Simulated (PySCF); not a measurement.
Compound: (EtZn-mu-Br)2, C4H10Br2Zn2 (singlet state).
Cartesian coordinates in Å at the PBE0-D3(BJ)/def2-SVP level; atoms count from 1:
```xyz
18
C4H10Br2Zn2 angstrom
Zn     1.6711    0.1809    1.0294
C      2.1446    0.7236    2.8548
C      0.9212    1.0129    3.7212
Br     0.9424   -2.0510    0.2305
Zn     0.0521   -0.8056   -1.7132
C     -1.2180   -1.1847   -3.1667
C     -2.4876   -0.3386   -3.1262
Br     1.2435    1.3121   -1.1203
H      2.7441   -0.0915    3.2944
H      2.8055    1.6042    2.8009
H      0.2593    0.1354    3.8066
H      1.2008    1.3014    4.7496
H      0.3097    1.8354    3.3158
H     -1.4635   -2.2593   -3.1277
H     -0.6828   -1.0263   -4.1188
H     -2.2684    0.7404   -3.1706
H     -3.0723   -0.5091   -2.2077
H     -3.1582   -0.5632   -3.9743
```

The closed-shell ground state was solved at several levels (PySCF, density fitting, gas phase). The calculation is non-relativistic and has no spin–orbit coupling, an omission that weighs most on bromine.

```csv
level,basis functions,total energy (Eh),HOMO (eV),LUMO (eV),gap (eV),dipole (D)
B3LYP/pcSseg-1 (pcSseg-2 on Zn),346,-8865.3729,-6.86,-0.70,6.16,0.13
"PBE/pcJ-1 (pcSseg-1 on Br, pcSseg-1 on Zn)",380,-8863.2552,-5.92,-1.31,4.61,0.09
CAM-B3LYP/def2-SVPD,310,-8864.8371,-8.36,-0.06,8.30,0.17
PBE/pcSseg-1 (pcSseg-2 on Zn),346,-8863.6810,-5.95,-1.28,4.67,0.08
```

Question: What might PBE0/pcSseg-1 (pcSseg-2 on Zn) (346 basis functions) give for the same quantities?

Answer: Total energy -8863.9010 Eh, HOMO -7.09 eV, LUMO -0.46 eV, gap 6.63 eV, dipole 0.13 D.

Question: Over all these levels, which gives the widest orbital gap and which the narrowest?

Answer: CAM-B3LYP/def2-SVPD (range-separated hybrid) has the widest, 8.30 eV, and PBE/pcJ-1 (pcSseg-1 on Br, pcSseg-1 on Zn) (GGA) the narrowest, 4.61 eV. Functional and basis both differ between the two, so the spread mixes both effects.

Question: In the pcSseg-1 (pcSseg-2 on Zn) basis, how does the gap go with the fixed share of exact exchange?

Answer: PBE (0 %) 4.67 eV; B3LYP (20 %) 6.16 eV; PBE0 (25 %) 6.63 eV. Each rise in the share widens the gap here.

Question: How far do the dipole and the HOMO energy spread over the levels?

Answer: The dipole runs from 0.08 to 0.17 D (mean 0.12 D) and the HOMO from -8.36 to -5.92 eV.

Time and hardware: 5 timed runs behind this (inputs of 18 atoms) took 81 s to 3.2 min of wall time each (median 90 s), on 2 threads of AMD EPYC 7R43. Among them: PBE/pcSseg-1 Zn:pcSseg-2 NMR shielding, 82 s; B3LYP/pcSseg-1 Zn:pcSseg-2 NMR shielding, 90 s; PBE0/pcSseg-1 Zn:pcSseg-2 NMR shielding, 96 s; TDDFT CAM-B3LYP/def2-SVPD, 3.2 min. The times give a sense of scale, and aren't a controlled comparison. The hosts were shared with other jobs.
